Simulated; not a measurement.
Mt, configuration [Rn] 5f14 6d7 7s1 6f1 (a chosen configuration; the ground configuration is not known).

Calculated with a radial shooting solver on a logarithmic mesh with Libxc functionals: scalar-relativistic Kohn-Sham, LDA (Slater exchange, Perdew-Wang correlation), spin-polarised, spherical densities, finite nucleus; open shells are filled with parallel spins first (spin-orbit coupling, left out, can overturn this in heavy ions); Fermi nuclear charge, rms radius 6.02 fm (estimated from 0.836 A^(1/3) + 0.57 fm).

Energy parts (eV):
total: -1185557.69
kinetic: 1532678.15
electron-nucleus: -3126938.85
Hartree: 425771.70
exchange-correlation: -17068.70

Orbitals (lengths in bohr, moments of r in powers of bohr; r(max) is where P^2 peaks):
orbital,occ.,eigenvalue (eV),r(max)
1s up,1,-178349.0,0.005676
1s down,1,-178349.0,0.005676
2s up,1,-35824.48,0.03621
2s down,1,-35824.39,0.03621
2p up,3,-27455.82,0.03306
2p down,3,-27455.73,0.03306
3s up,1,-9527.046,0.1043
3s down,1,-9526.997,0.1043
3p up,3,-7284.742,0.1120
3p down,3,-7284.693,0.1120
3d up,5,-5839.029,0.09254
3d down,5,-5838.959,0.09254
4s up,1,-2677.017,0.2312
4s down,1,-2676.933,0.2312
4p up,3,-1950.411,0.2565
4p down,3,-1950.328,0.2565
4d up,5,-1400.227,0.2592
4d down,5,-1400.133,0.2592
4f up,7,-877.1734,0.2188
4f down,7,-877.0842,0.2188
5s up,1,-675.8752,0.4623
5s down,1,-675.6993,0.4622
5p up,3,-435.3634,0.5264
5p down,3,-435.1907,0.5264
5d up,5,-237.8198,0.5808
5d down,5,-237.6215,0.5808
6s up,1,-119.4117,0.9316
6s down,1,-118.6525,0.9303
6p up,3,-58.2042,1.135
5f up,7,-56.9371,0.6547
6p down,3,-56.8644,1.131
5f down,7,-56.5452,0.6543
7s up,1,-14.9427,2.220
6d up,5,-13.3576,1.534
7s down,0,-13.1613,2.237
6d down,2,-11.4718,1.522
6f up,1,-0.4633,15.83
6f down,0,-0.3381,16.70

The highest occupied level is 6f up at -0.463 eV. The configuration is held as typed, so some empty levels lie below it. The density falls to 0.001 e/bohr^3 at r = 4.17 bohr. The electron density at the nucleus is 3.06e+07 e/bohr^3 (large components only). The spin density at the nucleus is 1210 e/bohr^3 (1s 3, 2s -4, 3s 2, 4s 2, 5s -0, 6s -85, 7s 1293). Spin moment in Bohr magnetons: 5.

The run behind this needed 0.41 s on one thread (processor not recorded).
